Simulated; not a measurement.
A set of 12 reactions (group exchange), with CCSD(T)/CBS values in kJ/mol:

| reaction | ΔE |
| --- | --- |
| `[CH3][SnH]([AlH2])[SiH3]` + `[CH3][AlH][Cl]` → `[SiH3][CH2][AlH][Cl]` + `[CH3][SnH2][AlH2]` | 25.7 |
| `[GeH3][O][GeH3]` + `CSSC` → `CS[S][GeH3]` + `C[O][GeH3]` | 41.0 |
| `[F][Ge]([F])([F])[I]` + `C#N` → `N#[C][Ge]([F])([F])[F]` + HI | 81.0 |
| `N[C](=O)[GeH2][OH]` + `OC[SeH]` → `[OH][GeH2][SeH]` + `NC(=O)CO` | -113.3 |
| `CO[Si](N)(F)F` + `F[C@H]1O[C@H]1[SiH3]` → `CO[Si](N)(F)[SiH3]` + `F[C@@H]1O[C@H]1F` | 223.1 |
| `[SeH][SiH]1BS1` + `C=C(C)CN` → `C=C([SeH])CN` + `C[SiH]1BS1` | 66.0 |
| `FC[SiH]([SiH3])S` + SiH₄ → `FC[SiH]([SiH3])[SiH3]` + H₂S | 51.8 |
| `BrB1C=C1` + CH₃OH → `OCB1C=C1` + HBr | 71.3 |
| `CCCCCC` + `[BH2][AlH2]` → `CC[BH][AlH2]` + `CCCC` | -42.7 |
| `CCCCCCCC` + `CCC(C)=O` → `CCCC(C)=O` + `CCCCCCC` | 2.9 |
| `[F][Zn][Br]` + `[OH][AlH2]` → `[OH][AlH][Zn][F]` + HBr | 90.9 |
| `BNC(C)O` + `C1[O][GeH2][O]1` → `[BH2][GeH]1[O]C[O]1` + `CC(N)O` | 160.9 |

Gas-phase electronic energies from the program, PBE0-D4/def2-TZVP geometries. CCSD(T)/CBS adds triple-zeta CCSD(T) − MP2 to the extrapolated MP2 energy (def2 sets, frozen cores). This one scheme is used for every species. DFT in def2-TZVPP. B3LYP here is the variant with VWN-RPA as its local correlation; programs differ in this. Elements past krypton have def2 core potentials. For Br, Ge, I, Se, Sn outer-core shells are correlated without core-valence functions, which leaves a few kJ/mol of doubt a bond. Scalar relativity is left out up to krypton. Each species was taken in one conformer, which may not be the lowest.

**Question.** Give the mean, mean absolute and largest difference (level minus CCSD(T)/CBS, kJ/mol) for: r2SCAN-D4, PBE0-D4, B3LYP-D4, ωB97X-V, B2PLYP, PBE, PBE0, HF/def2-TZVPP, SCS-MP2/def2-TZVPP, CCSD/def2-TZVPP, CCSD(T)/def2-TZVPP, SCS-MP2/def2-QZVPP, MP2/CBS(def2), CCSD/CBS(def2). (An estimate is asked.)

**Answer.** The calculation gave: 
```tsv
level	mean	mean absolute	largest
r2SCAN-D4	-3.2	4.8	-15.2
PBE0-D4	-5.2	6.8	-27.7
B3LYP-D4	-3.2	5.1	-15.5
ωB97X-V	-3.3	3.6	-17.7
B2PLYP	-1.4	3.0	-8.0
PBE	-7.7	11.2	-40.0
PBE0	-5.4	6.9	-26.8
HF/def2-TZVPP	1.7	9.2	26.8
SCS-MP2/def2-TZVPP	0.8	4.3	-10.3
CCSD/def2-TZVPP	-2.2	2.6	-12.7
CCSD(T)/def2-TZVPP	-2.4	3.4	-12.5
SCS-MP2/def2-QZVPP	2.4	4.3	9.9
MP2/CBS(def2)	3.9	4.6	13.3
CCSD/CBS(def2)	0.2	1.6	-4.5
```

The largest T1 diagnostic in the set is 0.016, for `[OH][AlH][Zn][F]` (customary mark 0.02).

CCSD(T)/CBS is a level of theory with its own doubt, and the functionals carry their triple-zeta basis error, so these figures describe this set and don't rank the functionals.

Wall times of runs on species here (2 to 26 atoms): PBE0-D4/def2-TZVPP single point (47 runs), 0.25 to 9.5 s each on 2 to 6 threads, plus one NVIDIA H100 GPU for 6 of the runs; wB97X-V/def2-TZVPP single point (47 runs), 0.45 to 23 s each on 2 to 6 threads, plus one NVIDIA H100 GPU for 6 of the runs; PBE0-D4/def2-TZVP relaxation (47 runs), 0.6 s to 2.5 min each on 2 to 6 threads, plus one NVIDIA H100 GPU for 6 of the runs; PBE0-D4/def2-TZVP vibrational analysis (35 runs), 2.9 s to 9.3 min each on 2 to 4 threads. They ran on various AMD EPYC, Arm Neoverse and Intel Xeon processors (where recorded). Some hosts and some GPUs were shared with other jobs. The program was a development build.
